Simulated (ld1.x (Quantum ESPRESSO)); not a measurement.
**Es PAW: all-electron and pseudo phase curves**

- Element: einsteinium
- Generator: ld1.x (Quantum ESPRESSO) 7.5
- Type: PAW
- Functional: LDA (PZ)
- Relativity: scalar-relativistic
- Frozen core: [Xe] 4f14 5d10
- Valence charge: 21
- Reference configuration: 5f10 6s2 6p6 6d0 7s0 7p0 (charge +3)
- Partial waves: 6s (bound): rcut 1.60, rcutus 1.90 bohr; 7s (bound, empty): rcut 1.60, rcutus 1.90 bohr; 6p (bound): rcut 2.00, rcutus 2.45 bohr; 7p (bound, empty): rcut 2.00, rcutus 2.45 bohr; 6d (bound, empty): rcut 2.85, rcutus 3.65 bohr; 6d channel at -1 Ry: rcut 2.85, rcutus 3.65 bohr; 5f (bound): rcut 1.25, rcutus 1.65 bohr; 5f channel at -1.65 Ry: rcut 1.25, rcutus 1.65 bohr
- Local potential: all-electron potential smoothed inside 1.30 bohr (lloc = -1)
- Core correction: Bessel-smoothed model core inside 1.65 bohr
- Augmentation charge: PSQ, radius 0.95 bohr

The phase is arctan(r·u′/u) with u = r·R(r), unwrapped; energies in Ry, scanned from -8 to 5 Ry. A pole is an energy at which the radial function vanishes at the test radius. The pseudo phase is shifted by a multiple of π to meet the all-electron one at the reference energy, and phase errors are pseudo minus all-electron; the curves can meet again beyond the range given. Levels narrower than the energy grid can be missing from the lists of poles. n/a: not evaluated, since a narrow level or a reset projector energy made the automatic matching unsafe.

```
channel  radius (bohr)  reference energy (Ry)  poles, all-electron  poles, pseudo  unbroken range about the reference energy with phases within 0.05 rad  phase error 1 Ry above the reference energy (rad)
      s           3.95                  -1.79          -1.39, 2.50    -1.39, 2.43                                                              below 4.2                                             -0.000
      d           3.95                  -1.74          -1.61, 1.35   -1.43, -0.60                                                           -1.8 to -1.6                                             -0.724
      f           3.95                  -2.51           0.36, 3.82     0.36, 3.82                                                                    n/a                                                n/a
```

Note: ghost state, extra bound levels that the all-electron valence spectrum of the same l lacks: s at -469.6 eV (p, d not tested). A true bound ghost makes a file unfit for plane-wave use. Its overlap operator is not positive definite in a basis up to 400 Ry (lowest eigenvalue p -0.20, d -2.51), so the file is unfit for use: the generalised eigenproblem breaks down once the basis is large enough, and its test numbers describe a broken file.

Phases in the s channel:

| E (Ry) | all-electron | pseudo |
| --- | --- | --- |
| -8.00 | 1.470 | 1.470 |
| -7.76 | 1.467 | 1.468 |
| -7.52 | 1.465 | 1.465 |
| -7.28 | 1.463 | 1.463 |
| -7.04 | 1.460 | 1.460 |
| -6.80 | 1.458 | 1.458 |
| -6.56 | 1.454 | 1.454 |
| -6.32 | 1.453 | 1.453 |
| -6.08 | 1.449 | 1.449 |
| -5.84 | 1.445 | 1.445 |
| -5.60 | 1.441 | 1.441 |
| -5.36 | 1.437 | 1.437 |
| -5.12 | 1.432 | 1.432 |
| -4.88 | 1.426 | 1.426 |
| -4.64 | 1.420 | 1.420 |
| -4.40 | 1.413 | 1.413 |
| -4.16 | 1.404 | 1.404 |
| -3.92 | 1.394 | 1.394 |
| -3.68 | 1.382 | 1.382 |
| -3.44 | 1.367 | 1.367 |
| -3.20 | 1.346 | 1.346 |
| -2.96 | 1.318 | 1.318 |
| -2.72 | 1.274 | 1.274 |
| -2.48 | 1.194 | 1.194 |
| -2.24 | 0.994 | 0.994 |
| -2.00 | 0.012 | 0.012 |
| -1.76 | -1.254 | -1.254 |
| -1.52 | -1.509 | -1.509 |
| -1.28 | -1.610 | -1.610 |
| -1.04 | -1.674 | -1.675 |
| -0.80 | -1.730 | -1.731 |
| -0.56 | -1.792 | -1.793 |
| -0.32 | -1.878 | -1.879 |
| -0.08 | -2.024 | -2.028 |
| 0.16 | -2.361 | -2.376 |
| 0.40 | -3.256 | -3.295 |
| 0.64 | -4.069 | -4.090 |
| 0.88 | -4.364 | -4.374 |
| 1.12 | -4.494 | -4.501 |
| 1.36 | -4.567 | -4.572 |
| 1.60 | -4.614 | -4.619 |
| 1.84 | -4.649 | -4.653 |
| 2.08 | -4.675 | -4.680 |
| 2.32 | -4.698 | -4.702 |
| 2.56 | -4.718 | -4.723 |
| 2.80 | -4.736 | -4.742 |
| 3.04 | -4.754 | -4.762 |
| 3.28 | -4.773 | -4.783 |
| 3.52 | -4.794 | -4.808 |
| 3.76 | -4.819 | -4.839 |
| 4.00 | -4.851 | -4.883 |
| 4.24 | -4.895 | -4.952 |
| 4.48 | -4.965 | -5.088 |
| 4.72 | -5.097 | -5.476 |
| 4.96 | -5.444 | -6.710 |

The run behind this needed 1.5 s of wall time on one thread (processor not recorded).
